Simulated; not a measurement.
Values are calculated unless marked as measured or tabulated.
The lanthanum ion La3+, 54 electrons, occupied as [Xe].

Level of theory: Dirac Kohn-Sham, LDA (Slater exchange, Perdew-Wang correlation), spin-unpolarised, spherical densities, finite nucleus; Fermi nuclear charge, rms radius 4.855 fm (a radial shooting solver on a logarithmic mesh with Libxc functionals).

Energy parts (eV):
part                      energy
total                 -231007.70
kinetic                247135.71
electron-nucleus      -560910.18
Hartree                 88120.59
exchange-correlation    -5353.82

Orbitals (lengths in bohr, moments of r in powers of bohr; r(max) is where P^2 peaks; r(90%) holds 90 % of the orbital's charge):
| orbital | occ. | eigenvalue (eV) | <r> | r(90%) | <r^2> | r(max) |
|---|---|---|---|---|---|---|
| 1s1/2 | 2 | -38698.76 | 0.02509 | 0.0452 | 0.0008551 | 0.01609 |
| 2s1/2 | 2 | -6179.140 | 0.1071 | 0.166 | 0.01358 | 0.09118 |
| 2p1/2 | 2 | -5831.947 | 0.08994 | 0.148 | 0.009968 | 0.06951 |
| 2p3/2 | 4 | -5419.363 | 0.09604 | 0.156 | 0.01123 | 0.07468 |
| 3s1/2 | 2 | -1339.737 | 0.2852 | 0.419 | 0.09310 | 0.2609 |
| 3p1/2 | 2 | -1192.975 | 0.2749 | 0.413 | 0.08786 | 0.2474 |
| 3p3/2 | 4 | -1112.603 | 0.2870 | 0.430 | 0.09552 | 0.2587 |
| 3d3/2 | 4 | -854.4209 | 0.2579 | 0.404 | 0.07855 | 0.2081 |
| 3d5/2 | 6 | -837.2052 | 0.2617 | 0.409 | 0.08073 | 0.2113 |
| 4s1/2 | 2 | -288.8831 | 0.6544 | 0.941 | 0.4836 | 0.6086 |
| 4p1/2 | 2 | -234.8632 | 0.6746 | 0.982 | 0.5179 | 0.6188 |
| 4p3/2 | 4 | -217.6247 | 0.7020 | 1.02 | 0.5605 | 0.6433 |
| 4d3/2 | 4 | -128.8752 | 0.7620 | 1.15 | 0.6738 | 0.6672 |
| 4d5/2 | 6 | -125.8828 | 0.7718 | 1.16 | 0.6909 | 0.6753 |
| 5s1/2 | 2 | -61.8439 | 1.538 | 2.20 | 2.650 | 1.401 |
| 5p1/2 | 2 | -46.7730 | 1.706 | 2.47 | 3.279 | 1.527 |
| 5p3/2 | 4 | -44.0681 | 1.777 | 2.57 | 3.555 | 1.591 |

The highest occupied level is 5p3/2 at -44.068 eV. The electron density at the nucleus is 3.502e+05 e/bohr^3. The density falls to 0.001 e/bohr^3 at r = 3.50 bohr.

The calculation behind this took 0.16 s of wall time on one thread (processor not recorded).
